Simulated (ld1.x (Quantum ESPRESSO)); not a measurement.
# Ta PAW: all-electron and pseudo phase curves

ld1.x (Quantum ESPRESSO) 7.5 input, shortened:

```
&input
   title='Ta', zed=73., rel=2, dft='PBE', iswitch=3,
   config='[Xe] 4f14 5d3.5 6s1.5 6p0', rel_dist='average'
 /
 &inputp
   pseudotype=3, lpaw=.true., tm=.true., lloc=-1, rcloc=2.00,
   nlcc=.true., new_core_ps=.true., rcore=1.05,
   which_augfun='PSQ', rmatch_augfun_nc=.true.
 /
6
5S  1  0   2.00   0.00  1.60  1.80  0.0
6S  2  0   1.50   0.00  1.60  1.80  0.0
5P  2  1   6.00   0.00  1.70  2.15  0.0
6P  3  1   0.00   0.00  1.70  2.15  0.0
5D  3  2   3.50   0.00  2.00  2.25  0.0
5D  3  2   0.00   1.00  2.00  2.25  0.0
 &test
   configts(1)='5s2 5p6 5d3.5 6s1.5 6p0'
 /
```

Open shells are filled in proportion to 2j + 1 (rel_dist='average').

The phase is arctan(r·u′/u) with u = r·R(r), unwrapped; energies in Ry, scanned from -7 to 5 Ry. A pole is an energy at which the radial function vanishes at the test radius. The pseudo phase is shifted by a multiple of π to meet the all-electron one at the reference energy, and phase errors are pseudo minus all-electron; the curves can meet again beyond the range given. Levels narrower than the energy grid can be missing from the lists of poles.

Task: For each channel, where are the poles, and over which energies does the pseudopotential scatter like the atom?

Result:

```tsv
channel	radius (bohr)	reference energy (Ry)	poles, all-electron	poles, pseudo	unbroken range about the reference energy with phases within 0.05 rad	phase error 1 Ry above the reference energy (rad)
s	2.44	-0.38	-5.22, 3.55	-5.22, 3.59	the whole range	+0.001
p1/2	2.44	-0.12	-3.15, 4.99	-3.13, -0.65, 1.28	-0.4 to 0.1	-1.545
p3/2	2.44	-0.09	-2.41	-2.40, -1.48, 4.41	-1.3 to 0.9	-0.051
d3/2	2.44	-0.25	0.73	0.73	the whole range	+0.000
d5/2	2.44	-0.21	0.85	0.85	the whole range	+0.000
```

The ghost test of this file was not conclusive.

Phases in the p1/2 channel:

```tsv
E (Ry)	all-electron	pseudo
-7.00	1.400	4.549
-6.48	1.391	4.542
-5.96	1.380	4.532
-5.44	1.366	4.521
-4.92	1.346	4.504
-4.40	1.314	4.476
-3.88	1.230	4.404
-3.36	-0.969	2.188
-2.84	-1.700	1.462
-2.32	-1.775	1.401
-1.80	-1.825	1.368
-1.28	-1.877	1.347
-0.76	-1.947	1.502
-0.24	-2.058	-2.065
0.28	-2.266	-2.402
0.80	-2.742	-4.258
1.32	-3.594	-4.726
1.84	-4.153	-4.854
2.36	-4.394	-4.932
2.88	-4.516	-5.002
3.40	-4.590	-5.080
3.92	-4.641	-5.184
4.44	-4.679	-5.338
4.96	-4.711	-5.588
```

The run behind this needed 2.3 s of wall time on one thread (processor not recorded).
